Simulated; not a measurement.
The numbers below are computed, except where a source is named.
Task: Species: Es3+. Configuration: [Rn] 5f8 7s2 (not the ground configuration). Code: a radial shooting solver on a logarithmic mesh with Libxc functionals. Model: Dirac Kohn-Sham, LDA (Slater exchange, Perdew-Wang correlation), spin-unpolarised, spherical densities, finite nucleus; open shells fill j = l - 1/2 first; Fermi nuclear charge, rms radius 5.85 fm (estimated from 0.836 A^(1/3) + 0.57 fm).

Spin-orbit splittings of the eigenvalues, e(l+1/2) - e(l-1/2), with zeta = 2 splitting/(2l+1) and mean radii in bohr:

| shell | occ. | splitting (eV) | zeta (eV) | <r> j=l-1/2 | <r> j=l+1/2 |
|---|---|---|---|---|---|
| 2p | 6 | 5543 | 3695 | 0.04026 | 0.05149 |
| 3p | 6 | 1301 | 867.6 | 0.1229 | 0.1430 |
| 3d | 10 | 252.2 | 100.9 | 0.1227 | 0.1285 |
| 4p | 6 | 352.0 | 234.7 | 0.2809 | 0.3195 |
| 4d | 10 | 62.87 | 25.15 | 0.3134 | 0.3245 |
| 4f | 14 | 17.36 | 4.959 | 0.3076 | 0.3129 |
| 5p | 6 | 91.28 | 60.85 | 0.5950 | 0.6754 |
| 5d | 10 | 13.67 | 5.469 | 0.7375 | 0.7645 |
| 5f | 8 | 2.114 | 0.6040 | 1.019 | 1.043 |
| 6p | 6 | ? | ? | 1.352 | 1.570 |

Estimate the 6p splitting.

Result: 16.55 eV (zeta = 11.04 eV).

The calculation behind this took 0.19 s on one thread (processor not recorded).
